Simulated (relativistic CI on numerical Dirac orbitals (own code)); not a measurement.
# Hs⁷⁴⁺: q coefficients and field-shift factors

These numbers are calculated, not measured: Dirac-Coulomb-Breit CI, separate exchange-only KLI orbitals for each configuration, derivatives by finite differences, unscaled Slater integrals, QED left out (own radial code, finite nucleus).

CI space (outside the closed core [Ar] 3d10): 4s2 4p4, 4s2 4p3 4d, 4s 4p5, 4s2 4p2 4d2, 4s2 4p3 4f, 4p6, 4s 4p4 4d, 4s2 4p2 4f2. Levels of other configurations are missing.

With x = (α/α₀)² − 1 an excitation energy changes as ω = ω₀ + qx; K = 2q/ω₀ is the relative enhancement. Terms are leading LS components, so labels can repeat. The field-shift factor is F = δν/δ⟨r²⟩ for the transition from the lowest level.

Lowest level 4s2 4p4 3P_2.

```
           Level  ω₀ (cm⁻¹)   q (cm⁻¹)       K  F (GHz/fm²)
    4s2 4p4 1S_0     124887       5578  0.0893           25
4s2 4p3 4d 3D°_2    2311813     194900   0.169          377
4s2 4p3 4d 3P°_0    2356893     198500   0.168          386
4s2 4p3 4d 3D°_1    2371577     203500   0.172          337
4s2 4p3 4d 3F°_3    2371973     197400   0.166          391
4s2 4p3 4d 3F°_4    3460696  1.384e+06     0.8          639
4s2 4p3 4d 3D°_2    3538312  1.409e+06   0.796          529
4s2 4p3 4d 3D°_3    3680844  1.408e+06   0.765          619
4s2 4p3 4d 3D°_1    3737967  1.412e+06   0.756          606
4s2 4p2 4d2 3F_2    4638893     422800   0.182          619
4s2 4p2 4d2 3P_0    4771880     433200   0.182          623
4s2 4p2 4d2 3F_3    5835475  1.605e+06    0.55          855
4s2 4p2 4d2 1G_4    5857476  1.557e+06   0.532          893
```

At this charge energies of transitions that change n are usually good to better than 1 %, and those within a shell (Δn = 0) to a few per cent.
